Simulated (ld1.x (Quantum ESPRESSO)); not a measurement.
**Building the RRKJ potential for bismuth (PBEsol, scalar-relativistic).**

* Element: bismuth (Bi)
* Generator: ld1.x (Quantum ESPRESSO) 7.5
* Type: norm-conserving RRKJ (Kleinman–Bylander form)
* Functional: PBEsol
* Relativity: scalar-relativistic
* Frozen core: [Xe]
* Valence charge: 29
* Reference configuration: 4f14 5d10 6s2 6p3
* Partial waves: 6s (bound): rc 1.75 bohr; 6p (bound): rc 1.80 bohr; 5d (bound): rc 1.95 bohr; 4f (bound): rc 0.40 bohr
* Local potential: all-electron potential smoothed inside 0.65 bohr (lloc = -1)
* Core correction: none
* rho0: 0.02

All-electron outer shells of the reference configuration (PBEsol, scalar-relativistic, ld1.x):

| shell | level (eV) | outermost node (bohr) | outermost maximum (bohr) |
| --- | --- | --- | --- |
| 5s | -157.81 | 0.44 | 0.77 |
| 4f | -152.63 | – | 0.34 |
| 5p | -95.82 | 0.48 | 0.86 |
| 5d | -27.06 | 0.51 | 1.03 |
| 6s | -14.53 | 0.98 | 1.86 |
| 6p | -4.60 | 1.14 | 2.44 |

Results:

| Property | Result |
| --- | --- |
| Ghost test | ghost states, extra bound levels that the all-electron valence spectrum of the same l lacks: s at -1111.6 eV, p at -532.9 eV, s at -291.4 eV, p at -46.6 eV (other channels not judged); a true bound ghost makes a file unfit for plane-wave use (spherical-Bessel basis up to 400 Ry, 20 bohr box) |
| Largest excitation error | -81 meV (all-electron minus pseudo) for 4f14 5d9 6s2 6p3, out of 7 test configurations |

Generation and tests took about 4.6 s on one core of a shared server CPU.
